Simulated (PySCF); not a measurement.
**Spinor energies of Md⁷³⁺ (mendelevium, charge +73)**

Start: [Ar] 3d10. Calculated with PySCF 2.14 in an uncontracted even-tempered set (17 s from 9.7 bohr⁻², ratio 2.6; 15 p from 13 bohr⁻², ratio 2.6; 10 d from 13 bohr⁻², ratio 2.6; 5 f from 13 bohr⁻², ratio 2.8): generalised Hartree-Fock with the X2C-1e Hamiltonian and a Gaussian nucleus; spin-orbit coupling (SO) screened by Boettger's factors.

| spinor shell | electrons | ε, screened SO (eV) | weight of nominal j (screened SO) | rms radius, screened SO (bohr) |
| --- | --- | --- | --- | --- |
| 1s1/2 | 2 | -151606.6 | 1.000 | 0.0131 |
| 2s1/2 | 2 | -33642.3 | 1.000 | 0.0533 |
| 2p1/2 | 2 | -32724.6 | 1.000 | 0.0442 |
| 2p3/2 | 4 | -26539.2 | 1.000 | 0.0549 |
| 3s1/2 | 2 | -12279.3 | 1.000 | 0.134 |
| 3p1/2 | 2 | -11875.7 | 1.000 | 0.126 |
| 3p3/2 | 4 | -10329.6 | 1.000 | 0.146 |
| 3d3/2 | 4 | -9745.1 | 1.000 | 0.125 |

**Question.** Where does 3d5/2 lie, and what is the 3d spin-orbit splitting (screened SO)?

**Answer.** At -9444.9 eV, 300.23 eV above 3d3/2.

```csv
quantity,screened SO
E (hartree),-30564.19777
M_J,0
⟨J²⟩,0.000
⟨L²⟩,0.269
⟨S²⟩,0.269
```

Breit and QED terms are absent; they matter most for the inner s and p1/2 levels.

Densities and radii are taken from the X2C orbitals without a picture-change correction, which distorts them close to the nucleus.

The PySCF run behind this needed 14 s of wall time on one thread of Arm Neoverse V2. The host was shared, so the time is rough. Work shared with other runs, such as the integrals, isn't counted.
